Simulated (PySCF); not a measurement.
**NMR data sheet: C₉H₉N**

- Formula: C9H9N
- SMILES: C#C/C(C#N)=C/CC(=C)C
- Point group of the computed structure: C1
- Degrees of unsaturation: 6
- Carbon signals: 9
- Proton signals: 6

Bonds (- single, = double, # triple, : aromatic): C1#C2, C2-C3, C3-C4, C4#N5, C3=C6, C6-C7, C7-C8, C8=C9, C8-C10. C1 carries H11; C6 carries H12; C7 carries H13, H14; C9 carries H15, H16; C10 carries H17, H18, H19. Stereochemistry as in C#C/C(C#N)=C/CC(=C)C. H16 is cis to C7; H15 is trans to C7.

Level of theory: shieldings: GIAO PBE0/pcSseg-1, GFN2-xTB geometry, in PySCF 2.14 (relativity neglected, no solvent model, one conformer, one averaged value for each set of equivalent atoms).

Referencing at the same level of theory: TMS for $^{1}$H (σ = 31.72 ppm) and $^{13}$C (σ = 186.93 ppm); NH3 for $^{15}$N (σ = 267.73 ppm).

| carbon | δC, type | δH (multiplicity) | HMBC from (2–3 bonds) | span of the C tensor (ppm) |
| --- | --- | --- | --- | --- |
| C1 | 89.7, CH | 2.74 (s) | – | 177 |
| C2 | 82.5, C | – | H12, H11 | 293 |
| C3 | 102.3, C | – | H12, H13/H14, H11 | 158 |
| C4 | 119.7, C | – | H12 | 340 |
| C6 | 170.5, CH | 6.93 (t) | H13/H14 | 259 |
| C7 | 46.8, CH2 | 3.33 (d) | H12, H15, H16, H17/H18/H19 | 42 |
| C8 | 150.6, C | – | H12, H15, H16, H13/H14, H17/H18/H19 | 243 |
| C9 | 120.9, CH2 | H15 5.30 (m); H16 5.21 (m) | H13/H14, H17/H18/H19 | 180 |
| C10 | 25.1, CH3 | 1.90 (s) | H15, H16, H13/H14 | 42 |

Other nuclei:
| atoms | nucleus | environment | δ (ppm) | σ (ppm) |
| --- | --- | --- | --- | --- |
| N5 | $^{15}$N | nitrile nitrogen | 323.2 | -55.5 |

1. Carbon types of the structure: 4 × C, 2 × CH, 2 × CH2, 1 × CH3, which accounts for all hydrogens.
2. δC 150.6, 102.3: fully substituted alkene carbon; as expected for a trigonal carbon in a double bond.
3. δC 120.9: terminal =CH2 carbon; the olefinic region.
4. δC 119.7: nitrile carbon; typical of a nitrile.
5. δC 89.7: terminal alkyne carbon; the triple bond shields along its axis, which puts it between sp3 and sp2 carbons.
6. δC 82.5: alkyne carbon; the triple bond shields along its axis, which puts it between sp3 and sp2 carbons.

Shifts are as computed. Against solution values, carbons near 30 ppm lie about +3 ppm off and those near 130 ppm about +5 ppm. Of 1211 compounds with measured shifts, 218 miss one by over three times the rms of a fit or turn the order of signals round; such compounds aren't used in these exercises. Experimental scales use liquid or dissolved standards, which lie at an offset from isolated NH3 (liquid NH3: subtract about 20 ppm). Unscaled 15N shifts of sp2 nitrogen come out 20 to 40 ppm too high even then. Multiplicities follow the n + 1 count of equivalent neighbours, as no J values were calculated; m marks all less simple cases, F and P coupling included.

Cost: the PBE0/pcSseg-1 NMR shielding run behind this (19 atoms in its input) took 40 s (wall time) on one thread (processor not recorded).
